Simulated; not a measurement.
Input (RPA@PBE/cc-pV(Q+d)Z):
A basis named .json is the Basis Set Exchange file of that set.

Input:
```yaml
crystal:
  periodic: [false, false, false]
  atoms:
    - {symbol: C, position_ang: [1.39029172, 0.60540425, -0.99050038]}
    - {symbol: Si, position_ang: [-0.07665276, -0.11884377, -0.03444433]}
    - {symbol: O, position_ang: [-0.77155695, -1.40943049, -0.56885293]}
    - {symbol: O, position_ang: [-1.12664399, 1.21745901, 0.07024429]}
    - {symbol: O, position_ang: [0.57383275, -0.30194342, 1.52840228]}
    - {symbol: H, position_ang: [1.09233027, 0.87291274, -2.00794995]}
    - {symbol: H, position_ang: [1.77634366, 1.50590952, -0.50237936]}
    - {symbol: H, position_ang: [2.20490130, -0.12118678, -1.05392083]}
    - {symbol: H, position_ang: [-2.01083176, 0.87865130, -0.09959596]}
    - {symbol: H, position_ang: [0.26359042, -1.15358031, 1.85071996]}
basis:
  gaussian:
    orbitals: cc-pV_Q+d_Z.json
hamiltonian:
  xc: pbe
total_charge: -1
magnetization: {spin_polarized: false}
correlation: {method: rpa, electrons: outside_noble_gas}
```

Output:

```
Functional definition: PBE
integrals: 2.78 GiB planned
2595 factors; integrals over basis functions are off by at most 1.0e-3 eV
mean field: 4.47 GiB planned
mean field evaluation 1: about -15121.4216 eV, gradient 8.5e1 eV
mean field evaluation 2: about -15121.4153 eV, gradient 8.5e1 eV
mean field evaluation 4: about -15126.7778 eV, gradient 6.4e1 eV
mean field evaluation 8: about -15134.6889 eV, gradient 1.0e0 eV
mean field evaluation 16: about -15134.6904 eV, gradient 1.4e-4 eV
mean field evaluation 32: about -15104.8159 eV, gradient 7.9e1 eV
mean field -15134.69037313 eV, -556.1896125509 hartree, gradient 3.6e-6 eV, S^2 0.000000; 1 other end points of the search recorded, 0 dependent functions left out
9 core orbitals not correlated
reference -15090.48134591 eV, -554.5649607666 hartree; 16, 16 occupied and 409, 409 virtual orbitals, 2595 factors
Total energy: -15138.29412025 eV, -556.3220478148 hartree
```
